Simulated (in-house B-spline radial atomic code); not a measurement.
Ionisation energies with and without relativity, with size and susceptibility from the Dirac run. Dirac energy differences include first-order Breit, QED and recoil terms. NIST's values go from ground level to ground level; the uncertainty of those that are theory runs from under 0.1 % in few-electron ions to several per cent in heavy many-electron ones. Computed with a B-spline radial code for spherical atoms: non-relativistic Hartree-Fock and Dirac-Hartree-Fock, averages of the configuration (point nuclei without relativity, finite nuclei with it).

| ion | configuration | configuration after | ionisation non-relativistic (eV) | ionisation Dirac Breit and QED (eV) | tabulated value (eV) | tabulated kind | radius at density 0.001 (bohr) | diamagnetic susceptibility (10⁻⁶ cm³/mol) |
| --- | --- | --- | --- | --- | --- | --- | --- | --- |
| He+ | 1s1 | bare | 54.42 | 54.42 | 54.41777 | tabulated theory | 1.961 | -0.59392 |
| Mg+ | [Ne] 3s1 | [He] 2s2 2p6 | 14.72 | 14.74 | 15.03527 | measured | 3.841 | -11.065 |
| As+ | [Ar] 3d10 4s2 4p2 | [Ar] 3d10 4s2 4p1 | 17.31 | 17.30 | 18.5892 | measured | 3.985 | -24.043 |
| Zr+ | [Kr] 4d2 5s1 | [Kr] 4d2 | 11.65 | 11.92 | 13.13 | measured | 4.513 | -36.404 |
| Sn+ | [Kr] 4d10 5s2 5p1 | [Kr] 4d10 5s2 | 13.63 | 13.64 | 14.63307 | measured | 4.279 | -36.374 |
| Hg+ | [Xe] 4f14 5d10 6s1 | [Xe] 4f14 5d10 | 14.45 | 17.09 | 18.75688 | measured | 3.91 | -39.802 |
| Bk+ | [Rn] 5f9 7s1 | [Rn] 5f9 | ? | ? | ? | semi-empirical | ? | ? |
| Lr+ | [Rn] 5f14 7s2 | [Rn] 5f14 7s1 | ? | ? | ? | tabulated theory | ? | ? |
| Sg+ | [Rn] 5f14 6d3 7s2 | [Rn] 5f14 6d3 7s1 | 12.24 | 15.84 | 17.1 | semi-empirical | 4.503 | -57.842 |

(1) Fill in the row of Bk+.

(2) Fill in the row of Lr+.

Results:

(1) ionisation non-relativistic (eV): 9.46; ionisation Dirac Breit and QED (eV): 11.09; tabulated value (eV): 11.9; radius at density 0.001 (bohr): 4.514; diamagnetic susceptibility (10⁻⁶ cm³/mol): -56.6.

(2) ionisation non-relativistic (eV): 10.96; ionisation Dirac Breit and QED (eV): 13.09; tabulated value (eV): 14.54; radius at density 0.001 (bohr): 4.672; diamagnetic susceptibility (10⁻⁶ cm³/mol): -56.736.

Cost: 34 timed runs behind this took 0.02 to 3 s of wall time each (median 0.2 s), on one thread (processor not recorded).
